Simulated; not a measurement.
Species: Rf3+. Configuration: [Rn] 5f14 7s1. All-electron calculation, scalar-relativistic Kohn-Sham, PBE, spin-unpolarised, spherical densities, finite nucleus; Fermi nuclear charge, rms radius 5.95 fm (estimated from 0.836 A^(1/3) + 0.57 fm). Program: a radial shooting solver on a logarithmic mesh with Libxc functionals.

Radial electron density D(r) = 4 pi r^2 rho(r):

r (bohr)  D(r) (e/bohr)
0.001222          53.98
0.00167           73.89
0.002281          97.50
0.003116          122.5
0.004223          143.9
0.005769          156.5
0.007882          154.9
0.01077           142.2
0.01459           135.3
0.01994           154.4
0.02724           195.1
0.03721           211.6
0.05043           182.3
0.06889           172.1
0.09412           207.2
0.1286            179.4
0.1743            137.4
0.2381            158.9
0.3252            109.2
0.4443            59.78
0.607             58.37
0.8227            39.35
1.124             21.31
1.535             9.442
2.098             2.728
2.843            0.7238
3.884            0.1598
5.306           0.01328
7.249         0.0002196

D(r) has 5 maxima, at r = 0.00650, 0.0352, 0.100, 0.240, 0.551 bohr, and minima at 0.0140, 0.0621, 0.173, 0.477 bohr, inside which lie 1.80, 10.63, 30.22, 63.22 electrons.

Cost: the run behind this took 0.24 s on one thread (processor not recorded).
